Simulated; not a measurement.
`[GeH3][c]1ccccc1` + `BNC` → `B[N](C)[GeH3]` + `c1ccccc1`  (ligand exchange at a Ge–C bond)

Computed with an electronic-structure code on PBE0-D4/def2-TZVP structures; ΔE is electronic, products minus reactants. CBS: MP2 limit from def2 TZ/QZ plus the TZ coupled-cluster correction, frozen cores. DFT in def2-TZVPP. For Ge outer-core shells are correlated without core-valence functions, which leaves a few kJ/mol of doubt a bond. Scalar relativity is left out up to krypton.

`[GeH3][c]1ccccc1`:

```xyz
15

Ge    0.906    2.348    0.030
C     0.210    0.532   -0.004
C     0.989   -0.537    0.434
C     0.487   -1.830    0.430
C    -0.804   -2.072   -0.015
C    -1.589   -1.018   -0.458
C    -1.084    0.274   -0.452
H     0.259    3.169   -1.099
H     2.432    2.318   -0.155
H     0.589    3.030    1.373
H     2.003   -0.365    0.781
H     1.106   -2.651    0.774
H    -1.197   -3.082   -0.020
H    -2.598   -1.203   -0.811
H    -1.709    1.087   -0.807
```

`BNC`:

Cartesian coordinates in Å:
```
B 1.070 0.889 0.218
N -0.067 0.366 -0.370
C -0.767 -0.837 0.012
H 1.559 0.312 1.148
H 1.533 1.903 -0.220
H -0.482 0.849 -1.152
H -0.255 -1.291 0.861
H -1.800 -0.625 0.308
H -0.791 -1.566 -0.804
```

`B[N](C)[GeH3]`:

Z-matrix (Å, degrees):
```
C
N 1 1.453
H 1 1.091 2 109.7
H 1 1.095 2 111.4 3 -119.9
H 1 1.095 2 111.4 3 119.9
Ge 2 1.861 1 115.4 3 179.9
B 2 1.389 1 122.7 3 -0.1
H 6 1.540 2 108.0 1 -58.7
H 6 1.540 2 108.0 1 58.9
H 6 1.529 2 108.2 1 -179.9
H 7 1.199 2 119.5 1 -180.0
H 7 1.201 2 119.2 1 0.0
```

`c1ccccc1`:

```xyz
12

C    -0.879   -0.383    1.003
C     0.407   -0.905    0.970
C     1.285   -0.522   -0.033
C     0.879    0.383   -1.003
C    -0.407    0.905   -0.970
C    -1.285    0.522    0.033
H    -1.565   -0.683    1.787
H     0.724   -1.612    1.728
H     2.290   -0.929   -0.059
H     1.565    0.683   -1.787
H    -0.724    1.612   -1.728
H    -2.290    0.929    0.059
```

```csv
species,BLYP-D4 energy (Eh)
`[GeH3][c]1ccccc1`,-2310.50495
`BNC`,-121.33741
`B[N](C)[GeH3]`,-2199.59476
`c1ccccc1`,-232.25182
```

Task: Work out ΔE.

Result: ΔE = (-2199.59476) + (-232.25182) − (-2310.50495) − (-121.33741) = -0.00422 Eh = -11.1 kJ/mol. CCSD(T)/CBS gives -12.7 kJ/mol.

Largest T1 diagnostic among the species: 0.013.

Leaving LDA and LC-ωPBE aside and taking each functional with its dispersion term where it has one, the values, not all of them listed here, spread over 7.8 kJ/mol, from B97M-V to PBE-D4. In def2-TZVPP, CCSD(T) changes the Hartree–Fock value by +6.6 kJ/mol (the triples alone add +1.1 kJ/mol) and MP2 changes it by +8.3 kJ/mol.

Wall times of runs on species here (9 to 15 atoms): BLYP-D4/def2-TZVPP single point (4 runs), 0.75 to 8.5 s each on 2 to 4 threads, plus one NVIDIA H100 GPU for one of the runs; LC-wPBE/def2-TZVPP single point (4 runs), 0.85 to 7 s each on 2 to 4 threads, plus one NVIDIA H100 GPU for one of the runs; PBE0-D4/def2-TZVP relaxation (4 runs), 4.7 to 16 s each on 2 to 4 threads, plus one NVIDIA H100 GPU for 2 of the runs; PBE0-D4/def2-TZVP vibrational analysis (3 runs), 28 s to 3.5 min each on 2 to 4 threads, plus one NVIDIA H100 GPU for 2 of the runs. They ran on various AMD EPYC and Arm Neoverse processors. The hosts and some GPUs were shared, so the times are rough. The program was a development build.
